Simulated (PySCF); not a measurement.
**Predicted spectroscopic data**

PySCF 2.14 calculation with GFN2-xTB geometry and σ from GIAO-PBE0/pcSseg-1; fast rotation and ring inversion assumed for equivalent nuclei, in vacuum, single conformer, no relativistic terms.

References, each an isolated molecule treated in the same way: ¹H, ¹³C against TMS. Where no couplings were computed, multiplicities follow the n + 1 count of equivalent neighbours, and m marks all less simple cases (inequivalent or close neighbours, rings, F or P nearby). Shifts are as computed. Against solution values, carbons near 30 ppm lie about +3 ppm off and those near 130 ppm about +5 ppm. Of 1211 compounds with measured shifts, 218 miss one by over three times the rms of a fit or turn the order of signals round; such compounds aren't used in these exercises.

**1.** `c1cn(C2CCC2)nn1`, C6H9N3. ¹H NMR (400 MHz, computed): δ 7.66 (m, 1H), 7.36 (m, 1H), 4.65 (m, 1H), 3.24 (m, 2H), 2.57 (m, 2H), 2.12 (m, 1H), 1.93 (m, 1H). ¹³C{¹H} NMR (computed): δ 136.2, 129.5, 54.0, 32.9, 14.5.

**2.** SMILES c1(C)c(C=C)n(C)nn1, C6H9N3. ¹H NMR (400 MHz, computed): δ 6.97 (m, 1H), 5.88 (m, 1H), 5.73 (m, 1H), 4.07 (s, 3H), 2.66 (s, 3H). ¹³C{¹H} NMR (computed): δ 146.7 (C), 137.2 (C), 129.1 (CH), 122.0 (CH2), 34.9 (CH3), 16.6 (CH3).

Of two timed runs behind this (PBE0/pcSseg-1 NMR shielding; inputs of 18 atoms), the shorter needed 26 s of wall time and the longer 34 s, on one thread (processor not recorded).
